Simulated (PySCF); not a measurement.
Isomers of C9H10O. Method used: TDDFT CAM-B3LYP/def2-SVPD, vertical, gas phase, core orbitals frozen in the response in PySCF 2.14.0, density-fitted response routines. Geometries: PBE0-D3(BJ)/def2-SVP; one conformer of each isolated species. Triplets are in the Tamm–Dancoff approximation.

A. `CC#CC1=CC(OC)=CC1`
B. `CCC(=O)c1ccccc1`
C. `C=CCOc1ccccc1`
D. `CO/C=C/C1=CC=CC=C1`

Lowest singlet levels (six at most, fewer where fewer were computed) with oscillator strengths:

1. 260 nm (f 0.286); 245 nm (f 0.217); 208 nm (f 0.011); 201 nm (f 0.189); 200 nm (f 0.015); 191 nm (f 0.389); T1 3.14 eV
2. 240 nm (f 0.033); 211 nm (f 0.119); 204 nm (f 0.006); 190 nm (f 0.002); 181 nm (f 0.870); 178 nm (f 0.383); T1 4.00 eV
3. 283 nm (f 0.272); 240 nm (f 0.000); 218 nm (f 0.007); 213 nm (f 0.150); 211 nm (f 0.000); 203 nm (f 0.006); T1 2.66 eV
4. 308 nm (f 0.000); 245 nm (f 0.018); 228 nm (f 0.236); 189 nm (f 0.209); 188 nm (f 0.006); 184 nm (f 0.531); T1 3.54 eV

Question: Which spectrum belongs to which structure?

Answer: 1 = D, 2 = C, 3 = A, 4 = B.
- A: S1 at 4.38 eV, HOMO→LUMO (96%); Löwdin shares by element: HOMO carbon 63% or more (atoms not listed hold the other 37%); LUMO carbon 60% or more (atoms not listed hold the other 40%); HOMO -6.96 and LUMO 0.13 eV.
- B: S1 at 4.03 eV, HOMO-1→LUMO (87%), HOMO-1→LUMO+5 (10%); Löwdin shares by element: HOMO carbon 74% or more (atoms not listed hold the other 26%); LUMO carbon 44% or more, oxygen 17% (atoms not listed hold the other 39%); HOMO -8.77 and LUMO -0.60 eV.
- C: S1 at 5.16 eV, HOMO→LUMO (68%), HOMO-1→LUMO+2 (17%), HOMO→LUMO+1 (11%); Löwdin shares by element: HOMO carbon 46% or more, oxygen 20% (atoms not listed hold the other 34%); LUMO carbon 57% or more (atoms not listed hold the other 43%); HOMO -7.64 and LUMO 0.75 eV.
- D: S1 at 4.77 eV, HOMO→LUMO (74%), HOMO→LUMO+1 (16%); Löwdin shares by element: HOMO carbon 46% or more, oxygen 13% (atoms not listed hold the other 41%); LUMO carbon 53% or more (atoms not listed hold the other 47%); HOMO -7.14 and LUMO 0.27 eV.

Timing: 4 timed runs behind this (TDDFT CAM-B3LYP/def2-SVPD; inputs of 20 atoms) took 5.5 to 11 min of wall time each, on one thread of Arm Neoverse N1 (where recorded). Some hosts were shared with other jobs.
